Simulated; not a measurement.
Species: Tm44+. Configuration: [Ar] 3d7.

All-electron calculation, scalar-relativistic Kohn-Sham, SOGGA, spin-polarised, spherical densities, finite nucleus; open shells are filled with parallel spins first (spin-orbit coupling, left out, can overturn this in heavy ions); Fermi nuclear charge, rms radius 5.2256 fm. Program: a radial shooting solver on a logarithmic mesh with Libxc functionals.

Energy parts (hartree):
| part | energy |
|---|---|
| total | -12096.9197 |
| kinetic | 13254.8479 |
| electron-nucleus | -27280.0289 |
| Hartree | 2123.4315 |
| exchange-correlation | -195.1701 |

Orbitals (lengths in bohr, moments of r in powers of bohr; <r^-3> diverges for s and p1/2; r(90%) holds 90 % of the orbital's charge):
orbital  occ.  eigenvalue (hartree)  <r^-3>       <r^4>  r(90%)      <r^2>
1s up       1             -2264.861       -   8.082e-07  0.0363  0.0005487
1s down     1             -2264.852       -   8.081e-07  0.0363  0.0005487
2s up       1             -453.0321       -   0.0001226   0.131   0.008454
2s down     1             -452.5704       -   0.0001223   0.131   0.008444
2p up       3             -410.4349   15230  0.00009312   0.122   0.006879
2p down     3             -410.0693   15260  0.00009283   0.122   0.006868
3s up       1             -160.7876       -    0.003975   0.311    0.05185
3s down     1             -160.2842       -    0.003996   0.311    0.05197
3p up       3             -147.8654    3624    0.004030   0.313    0.05127
3p down     3             -147.3541    3606    0.004056   0.314    0.05142
3d up       5             -133.2022   487.3    0.002879   0.289    0.04122
3d down     2             -132.5672   485.8    0.002908   0.290    0.04140
4s up       0             -80.45674       -     0.05193   0.586     0.1943
4s down     0             -80.28292       -     0.05225   0.587     0.1949
4p up       0             -75.40021    1287     0.05659   0.600     0.2014
4p down     0             -75.22726    1281     0.05698   0.601     0.2021
4d up       0             -69.59173   172.1     0.05429   0.597     0.1940
4d down     0             -69.39805   171.7     0.05480   0.599     0.1949
4f up       0             -64.47979   44.82     0.03708   0.547     0.1569
4f down     0             -64.24946   44.26     0.03763   0.549     0.1582

The highest occupied level is 3d down at -3607.3 eV. The density falls to 0.001 e/bohr^3 at r = 0.68 bohr.

The run behind this took 0.21 s of wall time on one thread (processor not recorded).
